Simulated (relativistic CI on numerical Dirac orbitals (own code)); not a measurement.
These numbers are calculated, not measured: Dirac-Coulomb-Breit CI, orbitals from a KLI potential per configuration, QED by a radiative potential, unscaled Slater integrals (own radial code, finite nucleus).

The strongest absorption lines from the ground level of an ion, among the configurations computed and to levels below about 249 eV (vacuum wavelength in Å, gf): 58.496 (0.82), 74.121 (1.8), 99.697 (8.8), 99.927 (5.2), 100.48 (3.3), 132.60 (4.2), 132.72 (1.1), 134.73 (2.2).

Problem. Which ion is it?
A. At XVII
B. At XIX
C. Bi XVII
D. Ac XXIII

Solution. B. At XIX has 67 electrons and the ground level 4f¹⁴5s²5p⁵ ²P°3/2; the strongest line goes to 4f¹⁴5s²5p⁴5d ²D5/2. The pattern of lines fixes the number of electrons, and along that sequence the line energies rise steadily with the charge (about as its square where n changes within one kind of shell, about linearly where n is kept but much faster in heavy ions where fine structure, which grows about as Z⁴, sets the gap, and irregularly where shells cross), which fixes Z. Configurations outside the model, such as inner-shell arrays, can give stronger lines. At this charge energies of transitions that change n are usually good to better than 1 %, and those within a shell (Δn = 0) to a few per cent.

LS names give the leading component of a level, which can be under half, so a name can repeat, a term be missing and a line seem to break the LS rules.

Timing: the calculation behind this took 2.3 s on one thread of Arm Neoverse V1. The host was shared with other jobs, which can slow a run.
